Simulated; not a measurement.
Kinetic energies: the exact non-interacting value of the Kohn-Sham orbitals and orbital-free approximations, as 100 (|E| - |E exact|)/|E exact|, negative where the magnitude is too small. Species: B2+ [He] 2s1; Yb2+ [Xe] 4f14; Zn [Ar] 3d10 4s2; Ar [Ar]. Calculated with a radial shooting solver on a logarithmic mesh with Libxc functionals: non-relativistic Kohn-Sham, LDA (Slater exchange, Perdew-Wang correlation), spin-polarised, spherical densities, point nucleus. Every spin shell is full or empty, so the densities are truly spherical. Functionals are evaluated on that one density, not self-consistently.

| functional | B2+ | Yb2+ | Zn | Ar |
|---|---|---|---|---|
| exact (hartree) | 23.0089 | 13382.2 | 1774.69 | 524.967 |
| Thomas-Fermi | -9.99 | -4.89 | -6.36 | -7.06 |
| von Weizsacker | -5.04 | -62.94 | -50.73 | -41.70 |
| TF + vW | +84.96 | +32.16 | +42.91 | +51.24 |
| TF + vW/9 | +0.56 | -0.78 | -0.89 | -0.59 |
| TF + vW/5 | +9.00 | +2.52 | +3.49 | +4.60 |
| LC94 | +0.36 | -0.06 | -0.12 | +0.14 |
| APBEK | +0.32 | -0.02 | -0.03 | +0.26 |
| revAPBEK | +1.15 | +0.12 | +0.21 | +0.59 |
| Perdew 92 | +0.58 | -0.77 | -0.87 | -0.57 |
| Thakkar | +0.59 | -0.81 | -0.57 | -0.12 |
| Pearson | -3.96 | -0.95 | -1.30 | -1.43 |
| LKT | +56.13 | +16.68 | +23.27 | +28.99 |
| PG1 | +48.76 | +13.00 | +18.42 | +23.35 |
| DePristo-Kress | -0.13 | -0.26 | -0.21 | +0.06 |
| Ernzerhof | +3.34 | -0.55 | -0.50 | -0.03 |

Run times: 4 timed runs behind this needed 0.13 to 0.45 s of wall time each, on one thread (processor not recorded).
